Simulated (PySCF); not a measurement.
C₄H₃O (SMILES [c]1ccco1), doublet (typed; the unrestricted solution is spin-contaminated), geometry from GFN2-xTB. Base run: HF/def2-SV(P) (PySCF).

Here is a job for PySCF.
```python
from pyscf import gto, scf

mol = gto.Mole()
mol.atom = '''
    O    -0.00407297    0.07202035    1.17779240
    C     0.01523432    1.11149462    0.36439717
    C    -0.01720427   -1.02440881    0.38574577
    C     0.01590251    0.77672463   -0.94435828
    C    -0.00581900   -0.65162965   -0.92354072
    H    -0.03380726   -1.98146239    0.86699691
    H     0.02937772    1.41963845   -1.79726451
    H    -0.01166803   -1.28742368   -1.78553519
'''
mol.basis = 'def2-sv(p)'
mol.spin = 1
mol.verbose = 4
mol.build()

mf = scf.UHF(mol)
mf.kernel()
```

Variants of this job, named by their change:

```json
[
 {"change": "base", "ΔE vs base (µEh)": "0.0", "fitting functions": "-", "dipole (D)": "1.46"},
 {"change": "auxbasis = def2-tzvp-ri", "ΔE vs base (µEh)": "40.1", "fitting functions": "425", "dipole (D)": "1.46"},
 {"change": "auxbasis = cc-pvtz-ri", "ΔE vs base (µEh)": "-48.8", "fitting functions": "495", "dipole (D)": "1.46"},
 {"change": "auxbasis = def2-svp-ri", "ΔE vs base (µEh)": "-3777", "fitting functions": "282", "dipole (D)": "1.46"},
 {"change": "only_dfj = on; auxbasis = def2-universal-jfit", "ΔE vs base (µEh)": "-173", "fitting functions": "278", "dipole (D)": "1.46"},
 {"change": "auxbasis = def2-universal-jfit", "ΔE vs base (µEh)": "2799", "fitting functions": "278", "dipole (D)": "1.46"},
 {"change": "auxbasis = cc-pvqz-jkfit", "ΔE vs base (µEh)": "9.1", "fitting functions": "683", "dipole (D)": "1.46"},
 {"change": "auxbasis = even-tempered beta=1.6", "ΔE vs base (µEh)": "79.2", "fitting functions": "920", "dipole (D)": "1.46"},
 {"change": "auxbasis = cc-pvtz-jkfit", "ΔE vs base (µEh)": "90.0", "fitting functions": "485", "dipole (D)": "1.46"},
 {"change": "exchange = seminumerical (SGX) (with mf = sgx.sgx_fit(mf, auxbasis='def2-universal-jfit'); with mf.with_df.dfj = True)", "ΔE vs base (µEh)": "-162", "fitting functions": "278", "dipole (D)": "1.46"}
]
```

A fitting set is made for a task (jfit for Coulomb, jkfit for Coulomb and exchange, ri for correlation) and for a family of orbital bases.

Open shells are given as the SCF converged; they aren't shown to be the lowest states, and a large step between rows can be another state.
